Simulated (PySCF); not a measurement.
A mixed set of molecules. Method used: TDDFT wB97X-D/def2-SVPD, vertical, gas phase, core orbitals frozen in the response (PySCF). Geometries: PBE0-D3(BJ)/def2-SVP; one conformer of each isolated species. Triplets are in the Tamm–Dancoff approximation.

**Question.** Rank by computed lowest singlet excitation energy, highest first.
A. `N#C[C@@H]1CCC[SiH2]1`
B. `Cc1ccn([SiH3])c1`
C. `C[S][Al]([S]C)[S]C`
D. `C#C[C@@H]1C[C@@H]1[SiH2]N`
E. `C[NH][Ti]([NH]C)([NH]C)[NH]C`

**Answer.** A (7.16 eV), D (6.19 eV), B (5.92 eV), C (5.53 eV), E (4.22 eV).

```tsv
SMILES	S1 (eV)	f (S1)	HOMO (eV)	first f ≥ 0.01 (nm)	gap (eV)	S1 mainly
N#C[C@@H]1CCC[SiH2]1	7.16	0.006	-10.14	160	11.84	H→L (38%)
C#C[C@@H]1C[C@@H]1[SiH2]N	6.19	0.000	-9.16	189	11.21	H→L+1 (38%)
Cc1ccn([SiH3])c1	5.92	0.001	-7.91	201	9.85	H→L (93%)
C[S][Al]([S]C)[S]C	5.53	0.000	-8.82	205	9.72	H-1/H→L (≥69%)
C[NH][Ti]([NH]C)([NH]C)[NH]C	4.22	0.002	-7.98	274	9.24	H→L (74%)
```

H and L stand for HOMO and LUMO. A slash joins orbitals within 0.01 eV of each other, whose weights are summed (≥ marks a lower bound).

Cost: 5 timed runs behind this (TDDFT wB97X-D/def2-SVPD; inputs of 16 to 25 atoms) took 75 s to 8.6 min of wall time each (median 5 min), on one thread of Arm Neoverse N1 or Arm Neoverse V1. The hosts were shared with other jobs.
